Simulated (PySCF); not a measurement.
Here is a job for PySCF.
```python
from pyscf import gto, scf

mol = gto.Mole()
mol.atom = '''
    F    -1.573528   -1.041142   -0.033772
    C    -0.893714    0.041814    0.312896
    F    -1.506749    1.128335   -0.132953
    Br    0.945279   -0.029589   -0.010767
'''
mol.basis = 'def2-sv(p)'
mol.charge = 0
mol.spin = 1
mol.verbose = 4
mol.build()

mf = scf.UHF(mol)
mf.kernel()
```

Question: What does this run give for the dipole moment, number of basis functions, nuclear repulsion energy, total energy, <S^2>, Mulliken (on the basis functions themselves) charges in atom order?

Answer: 
```
Property                                                                                            Result
------------------------------------------------------------------  --------------------------------------
dipole moment                                                                                       0.89 D
number of basis functions                                                                               74
nuclear repulsion energy                                                                       245.1548 Eh
total energy                                                                                 -2808.5874 Eh
<S^2>                                                                                                0.759
Mulliken (on the basis functions themselves) charges in atom order  F1 -0.27, C2 0.62, F3 -0.27, Br4 -0.08
```

These values belong to the state on which the SCF converged, which isn't shown to be the lowest.
